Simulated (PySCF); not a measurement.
## ¹⁹F chemical shifts

[PySCF 2.14: geometry from GFN2-xTB; GIAO PBE0/pcSseg-1 shieldings; equivalent nuclei averaged; non-relativistic Hamiltonian; one conformer; no solvent model]

Shieldings were converted by a linear fit to measured shifts: ¹⁹F: δ = 146.13 − 0.903σ +14.6 on sp3 carbon (rms 6.0 ppm, 223 shifts, 7.0 ppm with the 5 outliers that the fit left out vs CFCl3, solution or neat liquid). Occasional misses reach two or three times the rms, and more in compound classes unlike the fitted ones.

**Question.** Give the ¹⁹F shifts of `O=C1C=CC(=O)C(OC(F)(F)F)=C1`, `CO[C@@H](F)[C@]1(C#N)O[C@@H]1F`, `N#C[C@@H]1CO[C@@H](F)[C@H](F)O1`, `O=C([Si@H]([SiH3])[SiH2][SiH3])C(F)(F)F`, `C=N/N=C(\CC)C(F)(F)F`, `CC(C)=N/N=C/C(F)(F)F`, `O=S(=O)(Cl)C(F)(F)C(F)(F)F`.

**Answer.** 
```csv
compound,environment,δ (ppm)
O=C1C=CC(=O)C(OC(F)(F)F)=C1,fluorine of an OCF3 group (×3),-58.8
[CH3:1][O:2][C@@H:3]([F:4])[C@:5]1([C:6]#[N:7])[O:8][C@@H:9]1[F:10],F4: fluorine on an sp3 carbon,-139.4
[CH3:1][O:2][C@@H:3]([F:4])[C@:5]1([C:6]#[N:7])[O:8][C@@H:9]1[F:10],F10: fluorine on an sp3 carbon,-153.1
[N:1]#[C:2][C@@H:3]1[CH2:4][O:5][C@@H:6]([F:7])[C@H:8]([F:9])[O:10]1,F9: fluorine on an sp3 carbon,-130.8
[N:1]#[C:2][C@@H:3]1[CH2:4][O:5][C@@H:6]([F:7])[C@H:8]([F:9])[O:10]1,F7: fluorine on an sp3 carbon,-144.2
O=C([Si@H]([SiH3])[SiH2][SiH3])C(F)(F)F,fluorine of a CF3 group (×3),-76.2
C=N/N=C(\CC)C(F)(F)F,fluorine of a CF3 group (×3),-70.3
CC(C)=N/N=C/C(F)(F)F,fluorine of a CF3 group (×3),-67.8
[O:1]=[S:2](=[O:3])([Cl:4])[C:5]([F:6])([F:7])[C:8]([F:9])([F:10])[F:11],F9/10/11: fluorine of a CF3 group (×3),-70.8
[O:1]=[S:2](=[O:3])([Cl:4])[C:5]([F:6])([F:7])[C:8]([F:9])([F:10])[F:11],F6/7: fluorine of a CF2 group (×2),-104.3
```

**Question.** Order these by ¹⁹F shift, lowest first.
A. CO/C=C(\C#N)OC(F)F
B. N#Cc1pc(F)cs1
C. C/C=N\N=C(/C)C(F)(F)F
D. CC/C=N/N=C\C(F)(F)F

**Answer.** B (-111.7 ppm, aryl fluorine), A (-83.9 ppm, fluorine of a CF2 group), C (-72.3 ppm, fluorine of a CF3 group), D (-63.6 ppm, fluorine of a CF3 group).

Run times: 11 timed runs behind this (PBE0/pcSseg-1 NMR shielding; inputs of 9 to 19 atoms) needed 19 s to 3.5 min of wall time each (median 37 s), on one thread of various Arm Neoverse and Intel Xeon processors (where recorded). Some hosts were shared, so the times are rough.
